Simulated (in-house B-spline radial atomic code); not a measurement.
Binding energies in the americium ion Am⁺

NIST's tabulated ground configuration is [Rn] 5f7 7s1; each binding energy is the energy of the ion with one electron taken from that subshell, relaxed, less that of the parent. All numbers are computed (Dirac-Hartree-Fock, average of configuration; Fermi nucleus of rms radius 5.9048 fm) with a B-spline radial code for spherical atoms, not measured. Energies include first-order Breit, QED and recoil terms.

| subshell | X-ray name | binding energy (eV) | -ε (eV) | relaxation (eV) |
| --- | --- | --- | --- | --- |
| 2p1/2 | L2 | 22960.5 | 23149.8 | 72.6 |
| 2p3/2 | L3 | 18519.8 | 18650.5 | 65.9 |
| 3p1/2 | M2 | 5759.3 | 5824.2 | 40.6 |
| 3p3/2 | M3 | 4718.8 | 4768.5 | 36.9 |
| 3d3/2 | M4 | 4109.1 | 4159.0 | 40.7 |
| 4p1/2 | N2 | 1459.3 | 1484.7 | 19.7 |
| 4p3/2 | N3 | 1181.3 | 1201.6 | 17.7 |
| 4d3/2 | N4 | 898 | 917.5 | 18.1 |
| 4d5/2 | N5 | 847.4 | 865.6 | 17.5 |
| 5p1/2 | O2 | 309.9 | 319.8 | 8.6 |
| 5p3/2 | O3 | 242.7 | 250.7 | 7.5 |
| 5d3/2 | O4 | 133.5 | 140.1 | 6.5 |
| 5d5/2 | O5 | 123.3 | 129.5 | 6.1 |
| 6p1/2 | P2 | 41.73 | 43.83 | 1.91 |
| 6p3/2 | P3 | 30.7 | 32.09 | 1.33 |
| 5f | - | 11.55 | 14.55 | 3.13 |
| 7s | - | 10.8 | 10.88 | 0.06 |

Relaxation = -ε minus the binding energy without Breit, QED and recoil terms.

Emission lines follow as differences of binding energies, with λ = 12398.42 eV·Å / E:

```tsv
line	holes	energy (eV)	wavelength (Å)
L2-M4	2p1/2 → 3d3/2	18851.4	0.65769
L2-N4	2p1/2 → 4d3/2	22062.5	0.56197
```

(1) What does it cost to remove both a 5p3/2 and a 5f electron?

(2) What does it cost to remove both a 4d5/2 and a 4d3/2 electron?

(3) What does it cost to remove both a 5p1/2 and a 5d3/2 electron?

## Answers

(1) 269.44 eV, which is 15.16 eV more than the two single binding energies together.

(2) 1782 eV, which is 36.66 eV more than the two single binding energies together.

(3) 459.63 eV, which is 16.24 eV more than the two single binding energies together.

Time and hardware: 40 timed runs behind this took 2.2 to 3.5 s of wall time each (median 2.5 s), on one thread (processor not recorded).
